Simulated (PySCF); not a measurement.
**Two-component Hartree-Fock for Mt⁹²⁺ (meitnerium, charge +92)**

Start: [Ne] 3s2 3p5; 3p1/2 filled at m_j = -1/2, +1/2; 3p3/2 filled at m_j = -1/2, +1/2, +3/2. Calculated with PySCF 2.14 in an even-tempered Gaussian basis (17 s from 44 bohr⁻², ratio 2.4; 15 p from 57 bohr⁻², ratio 2.4; 4 d from 190 bohr⁻², ratio 2.6; 4 f from 290 bohr⁻², ratio 2.6): generalised Hartree-Fock with the X2C-1e Hamiltonian and a Gaussian nucleus; one run each with spin-orbit coupling (SO) switched off, then screened by Boettger's factors.

| spinor shell | electrons | ε, spin-free (eV) | ε, screened SO (eV) | weight of nominal j (screened SO) | rms radius, screened SO (bohr) |
| --- | --- | --- | --- | --- | --- |
| 1s1/2 | 2 | -188116.2 | -187862.8 | 1.000 | 0.0114 |
| 2s1/2 | 2 | -45186.8 | -45105.0 | 1.000 | 0.0463 |
| 2p1/2 | 2 | -36890.5 | -44129.2 | 1.000 | 0.0379 |
| 3s1/2 | 2 | -17709.2 | -17684.1 | 1.000 | 0.115 |
| 3p1/2 | 2 | -15360.6 | -17298.0 | 1.000 | 0.107 |
| 3p3/2 | 3 | -15360.6 | -14747.2 | 1.000 | 0.127 |

Where does 2p3/2 lie, and what is the 2p spin-orbit splitting (screened SO)?

At -34715.6 eV, 9413.5 eV above 2p1/2.

```tsv
quantity	spin-free	screened SO
E (hartree)	-31503.19142	-31806.82743
M_J	3/2	3/2
⟨J²⟩	3.750	3.750
⟨L²⟩	2.000	2.305
⟨S²⟩	0.750	1.055
```

Each row is a mean over spinors that exchange with the open shell spreads, by up to 45.336 eV (3s1/2).

Breit and QED terms are absent; they matter most for the inner s and p1/2 levels.

Densities and radii are taken from the X2C orbitals without a picture-change correction, which distorts them close to the nucleus.

Without spin-orbit coupling the j labels of p, d and f shells carry no meaning; the spin-free column gives the mean over the occupied spinors of each nl shell.
